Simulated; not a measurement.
Cost and result for the atomization energy of `B[CH]([SiH3])[ZnH]` (11 atoms, 10 bonds).

```xyz
11

B     0.303   -1.046   -1.197
C    -0.198   -0.594    0.153
Si   -1.085    1.044    0.272
Zn    1.590   -0.221    0.927
H     0.662   -0.237   -2.014
H     0.418   -2.210   -1.469
H    -0.618   -1.371    0.802
H    -1.150    1.554    1.673
H    -2.486    0.940   -0.218
H    -0.365    2.059   -0.545
H     2.929    0.083    1.615
```

The species carries charge 0 and has multiplicity 1. For Zn the d shell is correlated and the shells below it are frozen. Scalar relativity is left out up to krypton. The geometry is a stationary point of PBE0-D4/def2-TZVP. Program: an electronic-structure code. All runs use 4 threads of an Arm Neoverse V2 on a shared host. Times are those of one run each, without the atoms' runs, and a repeat can differ threefold. Electronic energies, without spin–orbit coupling; frozen cores. CCSD(T)/CBS adds CCSD(T) − MP2 in def2-TZVPP to the MP2 limit, and its time is that of the two runs behind it. T1 = 0.014. With those shells the extrapolation isn't a true limit. B3LYP takes the VWN-RPA correlation (the form of Gaussian; ORCA's B3LYP/G).

CCSD(T)/CBS is a level of theory with its own doubt, some kJ/mol a heavy atom from the limit and from the frozen cores, so smaller differences don't rank the functionals.

```
                             level  functions  wall time
   PBE-D4/def2-TZVPP (with forces)        266      2.7 s
                PBE0-D4/def2-TZVPP        266      3.4 s
r2SCAN-D4/def2-TZVPP (with forces)        266      5.5 s
 B3LYP-D4/def2-TZVPP (with forces)        266      5.5 s
                 B2PLYP/def2-TZVPP        266      5.5 s
                ωB97X-V/def2-TZVPP        266      8.5 s
  ωB97M-V/def2-TZVPP (with forces)        266       12 s
                    MP2/def2-QZVPP        494       21 s
                CCSD(T)/def2-TZVPP        266    2.5 min
                 CCSD(T)/CBS(def2)          –    2.8 min
```

**Question.** What atomization energy does each give, and how far from CCSD(T)/CBS? (Estimate.)

**Answer.** The program gave:
```csv
level,atomization (kcal/mol),difference from CCSD(T)/CBS,per bond
PBE-D4/def2-TZVPP (with forces),803.2,2.1,0.2
PBE0-D4/def2-TZVPP,802.0,0.9,0.1
r2SCAN-D4/def2-TZVPP (with forces),810.0,8.9,0.9
B3LYP-D4/def2-TZVPP (with forces),801.2,0.1,0.0
B2PLYP/def2-TZVPP,793.2,-7.9,-0.8
ωB97X-V/def2-TZVPP,809.4,8.3,0.8
ωB97M-V/def2-TZVPP (with forces),806.5,5.4,0.5
MP2/def2-QZVPP,799.7,-1.4,-0.1
CCSD(T)/def2-TZVPP,785.5,-15.6,-1.6
CCSD(T)/CBS(def2),801.1,0.0,0.0
```

In def2-TZVPP, CCSD(T) changes the Hartree–Fock value by +166.0 kcal/mol (the triples alone add +8.4 kcal/mol) and MP2 changes it by +170.8 kcal/mol; breaking electron pairs costs correlation energy, which Hartree–Fock lacks. The D4 term adds +9.3 kcal/mol with B3LYP and +4.9 kcal/mol with PBE0; it sums over pairs of atoms, weighted by their polarisabilities, and B3LYP, whose exchange is more repulsive, gets the larger term.
